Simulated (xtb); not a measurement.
HCl$_{2}$OZr, charge -1, singlet, geometry from GFN2-xTB of the parent state (such geometries of metal compounds can be far from the true shape) (the multiplicity is a formal guess); GFN0-xTB run with xtb.

Here is a job for xtb.
```
$ xtb mol.xyz --gfn 0 --chrg -1 --uhf 0 --json

# file mol.xyz
5

Zr     0.27320782    -0.10491578     0.18567187
Cl    -1.68830547    -1.18329808    -0.07459920
Cl     0.09185811     1.79635712    -1.01034545
O      1.71735808    -0.65949052     1.16711550
H      2.47242749    -0.94944817     1.68026021
```

It wrote (shortened):

```
   ID    Z sym.   atoms
    1   40 Zr     1
    2   17 Cl     2, 3
    3    8 O      4
    4    1 H      5

           -------------------------------------------------
          |                Calculation Setup                |
           -------------------------------------------------

           -------------------------------------------------
          |                 G F N 0 - x T B                 |
           -------------------------------------------------

          ...................................................
          :                      SETUP                      :
          :.................................................:
          :  # basis functions                  36          :
          :  # atomic orbitals                  33          :
          :  # shells                           13          :
          :  # electrons                        26          :
          :  electronic temp.          300.0000000     K    :
          :  accuracy                    1.0000000          :
          :  -> integral cutoff          0.2500000E+02      :
          :  -> integral neglect         0.1000000E-07      :
          ...................................................

         :::::::::::::::::::::::::::::::::::::::::::::::::::::
         ::                     SUMMARY                     ::
         :::::::::::::::::::::::::::::::::::::::::::::::::::::
         :: total energy             -15.366795150171 Eh    ::
         :: gradient norm              0.048332822523 Eh/a0 ::
         :: HOMO-LUMO gap              0.238679644727 eV    ::
         ::.................................................::
         :: H0 energy                -13.995722851137 Eh    ::
         :: repulsion energy           0.059861903001 Eh    ::
         :: electrostat energy        -1.429480236693 Eh    ::
         :: -> Gsolv                   0.000000000000 Eh    ::
         ::    -> Gsasa                0.000000000000 Eh    ::
         ::    -> Gshift               0.000000000000 Eh    ::
         :: dispersion energy         -0.001453965342 Eh    ::
         :: short-range corr.          0.000000000000 Eh    ::
         :: add. restraining           0.000000000000 Eh    ::
         :: total charge              -1.000000000000 e     ::
         :::::::::::::::::::::::::::::::::::::::::::::::::::::

           -------------------------------------------------
          |                Property Printout                |
[...]
        18                         -0.1605216              -4.3680
        19                         -0.0562981              -1.5320
        20                         -0.0558416              -1.5195
        21                         -0.0556497              -1.5143
        22                         -0.0554588              -1.5091
        23                         -0.0547451              -1.4897
        24                         -0.0539332              -1.4676
       ...                                ...                  ...
        33                          0.7357559              20.0209
      -------------------------------------------------------------
                  HL-Gap            0.0087713 Eh            0.2387 eV
             Fermi-level            0.0000000 Eh            0.0000 eV

     #   Z          covCN         q      C6AA      α(0)
     1  40 Zr       2.180     1.123   405.630    46.696
     2  17 Cl       0.735    -0.648   118.746    16.655
     3  17 Cl       0.735    -0.648   118.746    16.655
     4   8 O        1.508    -1.161    43.482     8.908
     5   1 H        0.813     0.333     0.629     1.245

 Mol. C6AA /au·bohr⁶  :       2344.886703
 Mol. C8AA /au·bohr⁸  :     180726.867737
 Mol. α(0) /au        :         90.159862

Wiberg/Mayer (AO) data.
largest (>0.10) Wiberg bond orders for each atom

 ---------------------------------------------------------------------------
     #   Z sym  total        # sym  WBO       # sym  WBO       # sym  WBO
 ---------------------------------------------------------------------------
     1  40 Zr   2.740 --     4 O    1.047     3 Cl   0.831     2 Cl   0.831
     2  17 Cl   0.861 --     1 Zr   0.831
     3  17 Cl   0.861 --     1 Zr   0.831
     4   8 O    2.033 --     1 Zr   1.047     5 H    0.952
     5   1 H    0.983 --     4 O    0.952
 ---------------------------------------------------------------------------

Topologies differ in total number of bonds
Writing topology from bond orders to xtbtopo.mol

 dipole moment from electron density (au)
     X       Y       Z
   0.9335  -0.3585   0.6344  total (Debye):    3.010

           -------------------------------------------------
          | TOTAL ENERGY              -15.366795150171 Eh   |
          | GRADIENT NORM               0.048332822523 Eh/α |
          | HOMO-LUMO GAP               0.238679644727 eV   |
           -------------------------------------------------

normal termination of xtb
```
